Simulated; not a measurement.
Harmonic frequencies (cm⁻¹) at PBE0-D4/def2-TZVP from the program: 83, 135, 286, 441, 586, 632, 920, 956, 1066, 1082, 1169, 1175, 1255, 1317, 1422, 1476, 1529, 2639, 3053, 3124, 3856.

Each molecule was computed in one conformer, which needn't be the lowest.

Question: Which molecule is it?
A. `N[SiH]1BN1`
B. `OBOCF`
C. `COB(O)F`
D. `[SiH3]C[SeH]`

Answer: B.

Wall-clock times of runs on species here: PBE0-D4/def2-TZVP vibrational analysis (4 runs), 90 s to 2.7 min each. They ran on 2 threads of Arm Neoverse V1 or Arm Neoverse V2 (where recorded). Some shared hosts; development build.
